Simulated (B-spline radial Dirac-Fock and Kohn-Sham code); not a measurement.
Magnetic form factor of the 3d shell of Sg⁸⁰⁺

System: seaborgium as Sg⁸⁰⁺, configuration [Ar] 3d8 (predicted ground configuration).

Input of the calculation (task.json; shells as n, l, electrons):

```json
{"items": [{
  "Z": 106,
  "q": 80,
  "cfg": [[1, 0, 2], [2, 0, 2], [2, 1, 6], [3, 0, 2], [3, 1, 6], [3, 2, 8]],
  "A": 269,
  "rrms": 5.9666,
  "do": ["scatter"],
  "s": [0.0, 0.05, 0.1, 0.15, 0.2, 0.25, 0.3, 0.35, 0.4, 0.45, 0.5, 0.6, 0.7, 0.8, 0.9, 1.0, 1.1, 1.2, 1.4, 1.6, 1.8, 2.0, 2.5, 3.0, 3.5, 4.0, 5.0, 6.0],
  "pz": [0, 0.1, 0.2, 0.3, 0.4, 0.5, 0.6, 0.8, 1.0, 1.2, 1.4, 1.6, 1.8, 2.0, 2.5, 3.0, 4.0, 5.0, 7.0, 10.0, 15.0, 20.0, 30.0, 40.0, 60.0, 100.0],
  "hv_scatter": [1000, 2000, 5000, 20000, 30000, 100000, 200000, 500000]
}]}
```

Command: `python xray_run.py task.json out`

The computed values come from a B-spline atomic structure program: configuration-average Dirac-Fock orbitals. ⟨j_K⟩ is the integral of the 3d radial density with the spherical Bessel function j_K(4πsr), s = sin θ/λ.

```
s (Å⁻¹)    ⟨j0⟩    ⟨j2⟩    ⟨j4⟩
      0  1.0000  0.0000  0.0000
   0.05  0.9997  0.0001  0.0000
    0.1  0.9990  0.0004  0.0000
   0.15  0.9976  0.0009  0.0000
    0.2  0.9958  0.0017  0.0000
   0.25  0.9935  0.0026  0.0000
    0.3  0.9906  0.0037  0.0000
   0.35  0.9872  0.0051  0.0000
    0.4  0.9834  0.0066  0.0000
   0.45  0.9790  0.0084  0.0000
    0.5  0.9741  0.0103  0.0000
    0.6  0.9630  0.0147  0.0001
    0.7  0.9499  0.0198  0.0002
    0.8  0.9351  0.0256  0.0003
    0.9  0.9186  0.0320  0.0004
      1  0.9005  0.0389  0.0007
    1.1  0.8809  0.0463  0.0009
    1.2  0.8600  0.0542  0.0013
    1.4  0.8144  0.0710  0.0024
    1.6  0.7648  0.0887  0.0038
```

Radial moments of the shell: ⟨r²⟩ = 0.01422, ⟨r⁴⟩ = 0.0003408, ⟨r⁶⟩ = 1.234e-05 in powers of bohr.
